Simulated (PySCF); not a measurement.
NMR parameters of Y(NH2)3

Y(NH2)3, H6N3Y, point group D3h.

Geometry (Å), atoms numbered from 1 in this order:
```xyz
10

Y     0.0022   -0.0014   -0.0097
N     2.1134    0.4103   -0.0167
H     2.8782   -0.2652   -0.0090
H     2.5631    1.3262   -0.0285
N    -1.4102    1.6210   -0.0027
H    -2.4285    1.5574    0.0115
H    -1.2027    2.6200   -0.0139
N    -0.7008   -2.0337    0.0164
H    -0.1426   -2.8877    0.0221
H    -1.6720   -2.3469    0.0307
```

GIAO calculations in PySCF 2.14 on the PBE0-D3(BJ)/def2-SVP structure: isolated species, scalar relativity only through the core potential, equivalent atoms averaged; basis pcSseg-1 (def2-TZVP on Y).

Question: Give the isotropic shieldings (ppm) with PBE0, wB97X-D.

Answer: 
```json
{"atoms": "N2/N5/N8", "environment": "nitrogen bonded to Y, 2 H", "PBE0": "153.7", "wB97X-D": "161.7"}
{"atoms": "H3/H4/H6/H7/H9/H10", "environment": "hydrogen on a nitrogen bonded to Y", "PBE0": "28.68", "wB97X-D": "28.99"}
{"atoms": "HOMO–LUMO gap (eV)", "environment": "–", "PBE0": "5.14", "wB97X-D": "8.66"}
```

Question: And the chemical shifts, against references computed in the same way?

Answer: 
| atoms | nucleus, reference | PBE0 | wB97X-D |
| --- | --- | --- | --- |
| N2/N5/N8 | 15N, NH3 | 112.0 | 102.3 |
| H3/H4/H6/H7/H9/H10 | 1H, TMS | 2.59 | 2.39 |

Question: Which part of the shielding of N2/N5/N8 depends on the functional?

Answer: Diamagnetic: PBE0 315, wB97X-D 315 ppm; paramagnetic: PBE0 -161, wB97X-D -153 ppm. The diamagnetic part, set mainly by inner electrons, hardly moves; the paramagnetic part goes with low-lying magnetically allowed excitations and carries the spread.

Y is described by an effective core potential, so it has no shielding of its own here; spin–orbit effects on the atoms bonded to it, which can be large, are absent, and the values of these neighbours are rough. Experimental scales use liquid or dissolved standards, which lie at an offset from isolated NH3 (liquid NH3: subtract about 20 ppm).

Wall-clock times with 10 atoms in the input: PBE0/pcSseg-1 Y:def2-TZVP NMR shielding, 12 s; wB97X-D/pcSseg-1 Y:def2-TZVP NMR shielding, 16 s. They ran on one thread (processor not recorded). The times give a sense of scale, and aren't a controlled comparison.
